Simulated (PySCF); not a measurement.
Isomers of C7H10 and their computed core-level spectra.

Method used: delta-SCF UKS SCAN, pcX-2 on the ionised atom, pcseg-1 elsewhere, spin-free X2C (PySCF). Geometries: PBE0-D3(BJ)/def2-SVP; isolated species, one conformer each.

Line lists (1s up to Mg, 2p3/2 beyond; areas count atoms within a level, one atom standing for each set equivalent by bonding):
1. C 1s: 289.83 (area 2), 290.26 (area 1), 290.28 (area 2), 290.43 (area 2) eV
2. C 1s: 289.83 (area 1), 290.32 (area 1), 290.37 (area 2), 290.49 (area 1), 290.57 (area 1), 291.17 (area 1) eV
3. C 1s: 289.58 (area 1), 289.76 (area 1), 290.12 (area 1), 290.22 (area 1), 290.42 (area 1), 290.58 (area 1), 290.63 (area 1) eV
4. C 1s: 290.06 (area 3), 290.42 (area 3), 290.92 (area 1) eV

Structures:
A. `C=CC(=C)/C=C\C`
B. `C1C[C@@H]2C=C[C@H]1C2`
C. `C#CC1(C)CCC1`
D. `C=CC(C=C)C=C`

Q: Which list belongs to which compound?

A: 
- 1 = B: no other candidate has these counts of sites. C 1s: 289.83 alkene CH carbon (×2), 290.26 ring CH2 carbon, 290.28 ring CH2 carbon (×2), 290.43 sp3 carbon at a ring junction (×2).
- 2 = C: no other candidate has these counts of sites. C 1s: 289.83 terminal alkyne carbon, 290.32 alkyne carbon, 290.37 four-membered-ring carbon (×2), 290.49 four-membered-ring carbon, 290.57 methyl carbon, 291.17 propargylic carbon.
- 3 = A: no other candidate has these counts of sites. C 1s: 289.58 terminal =CH2 carbon, 289.76 terminal =CH2 carbon, 290.12 alkene CH carbon, 290.22 alkene CH carbon, 290.42 alkene CH carbon, 290.58 fully substituted alkene carbon, 290.63 allylic carbon.
- 4 = D: no other candidate has these counts of sites. C 1s: 290.06 terminal =CH2 carbon (×3), 290.42 alkene CH carbon (×3), 290.92 allylic carbon.

3 of these hole states are spin-contaminated (⟨S²⟩ up to 0.96, against 0.75; counted from 0.85) and less certain.

Timing: 4 timed runs behind this (inputs of 17 atoms) needed 53 s to 2.4 min of wall time each, on one thread (processor not recorded).
